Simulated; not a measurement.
Results of a calculation; reference values are marked as such.
N, configuration [He] 2s2 2p3 (the NIST ground configuration).

Level of theory: Dirac Kohn-Sham, exchange-only LDA, spin-unpolarised, spherical densities, finite nucleus; open shells fill j = l - 1/2 first; Fermi nuclear charge, rms radius 2.5582 fm (a radial shooting solver on a logarithmic mesh with Libxc functionals).

Energy parts (hartree):
part                  energy
total              -53.59992
kinetic             53.66404
electron-nucleus  -127.25818
Hartree             25.65825
exchange            -5.66403

Orbitals (lengths in bohr, moments of r in powers of bohr; r(max) is where P^2 peaks; r(90%) holds 90 % of the orbital's charge):
| orbital | occ. | eigenvalue (hartree) | r(max) | <r^4> | <r^2> | r(90%) |
|---|---|---|---|---|---|---|
| 1s1/2 | 2 | -13.95394 | 0.1492 | 0.01381 | 0.07242 | 0.415 |
| 2s1/2 | 2 | -0.62957 | 1.017 | 9.522 | 2.172 | 2.15 |
| 2p1/2 | 2 | -0.22112 | 0.9673 | 25.14 | 3.035 | 2.66 |
| 2p3/2 | 1 | -0.22043 | 0.9684 | 25.28 | 3.043 | 2.66 |

The highest occupied level is 2p3/2 at -5.998 eV. The electron density at the nucleus is 207.9 e/bohr^3. The density falls to 0.001 e/bohr^3 at r = 3.52 bohr. Summed over all electrons, <r^2> = 13.60 bohr^2, which gives a Langevin (diamagnetic) susceptibility term of -10.8 x 10^-6 cm^3/mol.

Run time: the calculation behind this took 0.06 s (wall time) on one thread (processor not recorded).
